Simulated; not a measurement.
Relaxation of Ir2(CO)8 unbridged (Ir₂C₈O₈) (charge 0, singlet) with RKS PBE-D4/def2-SVP.

Positions (Å) and forces (eV/Å) at step 19 of 19:

```xyz
18
step=19 energy=-30316.5184 eV
C    -0.543    2.054   -1.995   -0.001    0.001   -0.001
C     0.618    1.981    0.631    0.001   -0.002   -0.001
C     2.511    0.850   -1.210    0.001    0.000    0.001
C     0.244   -0.708   -2.036    0.001    0.002    0.001
C    -1.152   -2.644    0.417    0.000    0.000   -0.001
C    -0.815   -0.260    2.787    0.000    0.000    0.001
C     1.290   -1.318    1.144   -0.001    0.001    0.000
C    -2.153    0.044    0.264    0.002   -0.001    0.000
Ir    0.594    0.877   -0.968   -0.001   -0.001    0.001
Ir   -0.594   -0.878    0.969    0.001    0.001   -0.002
O    -1.148    2.792   -2.654   -0.001    0.000    0.000
O     0.653    2.675    1.558    0.000    0.001    0.001
O     3.650    0.900   -1.421    0.001    0.000    0.000
O     0.054   -1.630   -2.712    0.000    0.000    0.000
O    -1.514   -3.718    0.175    0.000   -0.001    0.000
O    -0.986    0.027    3.897    0.000    0.000    0.000
O     2.402   -1.612    1.283    0.001    0.000    0.000
O    -3.111    0.567   -0.127   -0.001    0.000    0.000
```

In the def2 sets Ir takes a core potential; there is no spin–orbit coupling.

Timing: the PBE-D4/def2-SVP relaxation behind this (18 atoms in its input) needed 47 s on one NVIDIA H100 GPU, with 2 threads of AMD EPYC 7R13. The command was `dft run in.yaml --threads 2 --pin off --events-out ev --progress --plain --max-ram 22528MiB --backend cuda --devices 0, --max-vram 18GiB`. The host and GPU were shared, and the program was a development build.
